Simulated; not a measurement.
Total energies of diborane mono Et (C2H10B2) from the program at PBE0-D4/def2-TZVPD, gas phase (1 Eh = 27.2114 eV = 2625.5 kJ/mol). The reference geometry is relaxed at PBE-D4/def2-SVP.

| state | geometry | energy (Eh) |
| --- | --- | --- |
| charge 0 singlet | reference | -131.78348 |
| charge -1 doublet | reference | -131.75652 |
| free B atom (doublet) | – | -24.61833 |
| free C atom (triplet) | – | -37.80543 |
| free H atom (doublet) | – | -0.50104 |

Task: Work out the vertical electron affinity, to the doublet.

Result: E(charge 0 singlet) − E(charge -1 doublet) = -131.78348 − (-131.75652) = -0.02696 Eh = -0.73 eV; negative, so the extra electron isn't bound.

Task: What is the binding energy per atom against free atoms?

Result: Atoms: 2 × (-24.61833) + 2 × (-37.80543) + 10 × (-0.50104) = -129.85792 Eh. Binding: -129.85792 − (-131.78348) = 1.92556 Eh = 52.40 eV, or 3.74 eV for each of 14 atoms (no zero-point energy, no counterpoise term).

At PBE0-D4/def2-TZVPD the highest occupied level of the charge -1 doublet lies above zero (up to 1.66 eV). By energy differences it is unbound by 0.73 eV (vertical, to the charge 0 singlet, at PBE0-D4/def2-TZVPD) and held by the finite basis.

Timing: of two timed runs behind this (PBE0-D4/def2-TZVPD single point; inputs of 14 atoms), the shorter took 2.5 s of wall time and the longer 35 s, on 4 threads of Arm Neoverse V2. Launch command: `dft run in.yaml --threads 4 --pin off --events-out ev --progress --plain --max-ram 3916MiB`. The hosts were shared, so the times are rough. The program was a development build.
